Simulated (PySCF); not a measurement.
C₂H₈N₂, charge +1, doublet, geometry from GFN2-xTB (a state made from the parent by changing its charge; the spin is typed, not shown lowest).

Input for PySCF:
```python
from pyscf import gto, scf, dft

mol = gto.Mole()
mol.atom = '''
    N     1.778911    0.550319   -0.017299
    C     0.528591    0.367345    0.525254
    C    -0.528591   -0.367345   -0.525254
    N    -1.778911   -0.550319    0.017299
    H     2.435603   -0.214691   -0.053969
    H     1.954778    1.321030   -0.644121
    H     0.060921    1.322367    0.768963
    H     0.567518   -0.295666    1.390746
    H    -0.060921   -1.322367   -0.768963
    H    -0.567518    0.295666   -1.390746
    H    -2.435603    0.214691    0.053969
    H    -1.954778   -1.321030    0.644121
'''
mol.basis = 'sto-3g'
mol.charge = 1
mol.spin = 1
mol.verbose = 4
mol.build()

mf = dft.UKS(mol)
mf.xc = 'b3lyp'
mf.kernel()
```

Q: What does this run give for the total energy, <S^2>, nuclear repulsion energy, Mulliken (on the basis functions themselves) charges in atom order?

A: 
```json
{
  "total_energy": "-187.864189 Ha",
  "<S^2>": "0.754",
  "nuclear_repulsion_energy": "132.3236 Eh",
  "Mulliken (on the basis functions themselves) charges in atom order": "N1 -0.30, C2 -0.04, C3 -0.04, N4 -0.30, H5 0.28, H6 0.28, H7 0.14, H8 0.14, H9 0.14, H10 0.14, H11 0.28, H12 0.28"
}
```

These values belong to the state on which the SCF converged, which isn't shown to be the lowest.
